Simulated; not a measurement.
Trial structure: [Zr(OH)3]+ (intended: SMILES [OH][Zr+]([OH])[OH]), every atom displaced at random, sigma 0.20 A.

```xyz
7

Zr     0.1083     0.1143    -0.0218
O      1.9080    -0.4972    -0.5596
H      2.9152    -0.2367    -0.9243
O     -0.7261    -0.7927     1.4406
H     -1.2889    -1.0122     2.1226
O     -1.3910     1.0672    -0.6091
H     -1.5255     1.3574    -1.4485
```
Charge +1, spin multiplicity 1.

**Question.** What does the optimisation end at, by PBE0/def2-TZVP with def2 ECPs, restricted?

**Answer.** After 9 energy evaluations the energy has fallen by 1.48 eV and the intended bonds are there. The end point (C3v): minimum.

Final geometry:
Bond lengths (Å): Zr1–O2 1.868, Zr1–O4 1.868, Zr1–O6 1.868, O2–H3 0.960, O4–H5 0.960, O6–H7 0.960; angles (°): O2–Zr1–O4 112.2, O2–Zr1–O6 112.2, O4–Zr1–O6 112.2, Zr1–O2–H3 168.1, Zr1–O4–H5 168.1, Zr1–O6–H7 168.1.

Bonds are judged by distance (1.2 times the sum of covalent radii, 1.32 for bridging hydrogen, 1.5 where pieces are held stiffly; atoms across a flat four-ring of two O, N, S or halogen bridges, and doubly bridged s-block atoms, are not joined).
